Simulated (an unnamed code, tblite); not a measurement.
Removing and adding an electron: C₂₀H₂₈B. Charge 0, multiplicity 2. Geometry: PBE-D4/def2-SVP. The unnamed code, gas phase; energy differences of separate SCF runs; the oxidised species is a singlet (the triplet lies 1.41 eV higher at PBE0-D4/def2-TZVP); the reduced species is a singlet (the triplet lies 0.47 eV higher at PBE0-D4/def2-TZVP).

```xyz
49

B    -2.947   -0.820   -1.572
C    -0.265   -3.421   -0.157
C    -2.922    1.082    0.255
C    -1.519    1.401   -1.797
C    -0.021   -0.283   -0.565
C     0.920    1.927   -1.611
C    -0.470    1.765    0.512
C     2.528    0.277   -0.750
C    -0.958   -0.526    0.713
C     0.395   -2.306    2.032
C     1.214    0.033    1.415
C     1.839   -1.997   -0.006
C     1.993    2.307    0.639
C    -2.745    0.684   -1.217
C     0.858   -2.950    0.707
C    -1.601    0.852    1.006
C    -0.257    1.221   -0.924
C     1.429   -0.509   -0.020
C     2.203    1.771   -0.792
C     0.844    1.545    1.322
C     0.024   -0.826    1.871
H    -3.719   -1.506   -0.921
H    -2.477   -1.290   -2.596
H    -0.123   -3.547   -1.242
H    -1.166   -3.866    0.295
H    -3.730    0.486    0.727
H    -3.208    2.153    0.350
H    -1.298    1.030   -2.821
H    -1.712    2.494   -1.887
H    -0.252   -0.956   -1.416
H     1.069    1.513   -2.633
H     0.660    3.001   -1.741
H    -0.740    2.845    0.520
H     2.652   -0.114   -1.785
H     3.494    0.098   -0.229
H    -1.707   -1.331    0.567
H    -0.469   -2.870    2.444
H     1.208   -2.385    2.786
H     2.115   -0.094    2.055
H     2.003   -2.337   -1.052
H     2.829   -2.059    0.496
H     1.762    3.395    0.607
H     2.929    2.195    1.227
H    -3.660    1.011   -1.798
H     1.448   -3.864    0.984
H    -1.780    0.977    2.095
H     3.033    2.325   -1.279
H     0.690    1.933    2.352
H    -0.393   -0.465    2.834
```

The xTB rows come from tblite. Correlated methods freeze 21 core orbitals. Single mean-field runs in def2-TZVP are fitted with def2-universal-jkfit.

```csv
level,−HOMO (eV),vertical IE (eV),−LUMO (eV),vertical EA (eV),HOMO–LUMO gap (eV),IE − EA (eV),remarks
GFN1-xTB,–,12.40,–,6.05,–,6.35,–
GFN2-xTB,–,11.24,–,4.64,–,6.60,–
PBE-D4/def2-TZVP,4.37,7.14,2.36,0.31,2.01,6.83,HOMO above zero (-1 singlet)
PBE0-D4/def2-TZVP,5.71,7.55,1.16,-0.11,4.55,7.67,HOMO above zero (-1 singlet)
B2PLYP/def2-TZVP,–,7.45,–,-0.21,–,7.66,–
```

Relaxing the oxidised species (PBE-D4/def2-SVP) changes its energy by -0.32 eV at PBE-D4/def2-TZVP, so the adiabatic ionisation energy to this nearest minimum is 6.82 eV. At PBE0-D4/def2-TZVP it is 7.15 eV.     A HOMO above zero means that the electron is unbound at that level or that self-interaction error raises the level; the energy of removing that electron tells which. HOMO and LUMO are the levels of the spin that leaves or enters (xTB has no such levels and no spin-polarisation term). Other spin states of the ions may lie lower, which would lower the ionisation energy or raise the affinity. Raw xTB energy differences between charge states are shifted by several eV; the methods need an empirical correction for them. Sets without diffuse functions give affinities that are too small. A negative affinity means that the extra electron isn't bound; its size then hangs on the basis.

Time and hardware: 16 timed runs behind this (inputs of 49 atoms), on 1 to 2 threads of AMD EPYC 7R13, plus one NVIDIA H100 GPU for 10 of the runs. Among them: PBE-D4/def2-TZVP single point in the unnamed code (4 runs), 12 to 17 s each on one NVIDIA H100 GPU, with 2 threads; PBE0-D4/def2-TZVP single point in the unnamed code (3 runs), 11 to 20 s each on one NVIDIA H100 GPU, with 2 threads. Each time covers all that its run computed. The hosts and some GPUs were shared, and the unnamed code was a development build.
